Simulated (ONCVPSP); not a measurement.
## Building the ONCV potential for lead (Pb) (LDA (Perdew-Zunger), scalar-relativistic).

| Quantity | Value |
| --- | --- |
| Element | lead (Pb) |
| Generator | ONCVPSP 4.0.1 |
| Type | optimised norm-conserving Vanderbilt (ONCV) |
| Functional | LDA (Perdew-Zunger) |
| Relativity | scalar-relativistic |
| Frozen core | [Xe] 4f14 |
| Valence charge | 14 |
| Reference configuration | 5d10 6s2 6p1.75 (charge +0.25) |
| Partial waves | 6s: rc 1.55 bohr, ncon 4, nbas 7, qcut 3.9 1/bohr, 2 projectors, debl 0.6 Ha; 6p: rc 2.30 bohr, ncon 4, nbas 8, qcut 3.7 1/bohr, 1 projector; 5d: rc 1.85 bohr, ncon 3, nbas 8, qcut 7.7 1/bohr, 1 projector |
| Local potential | polynomial inside 1.40 bohr (lpopt 1, dvloc0 -1 Ha) |
| Core correction | Teter function, fcfact 3.25, rcfact 1.25 |

All-electron outer shells of the reference configuration (LDA (Perdew-Zunger), scalar-relativistic, ld1.x):

| shell | level (eV) | outermost node (bohr) | outermost maximum (bohr) |
| --- | --- | --- | --- |
| 4f | -135.04 | – | 0.35 |
| 5p | -87.74 | 0.49 | 0.88 |
| 5d | -23.07 | 0.52 | 1.07 |
| 6s | -14.02 | 1.01 | 1.95 |
| 6p | -5.21 | 1.18 | 2.60 |

Question: Is a potential produced?

Answer: No. ONCVPSP 4.0.1 stopped with "optimize: ERROR ps0norm > uunorm, code will stop": the continuity conditions at rc already need more norm inside rc than the all-electron wave has, so norm conservation cannot be met. It happened in the s channel.

Run time: the ONCVPSP run behind this lasted 0.19 s of wall time on one thread (processor not recorded).
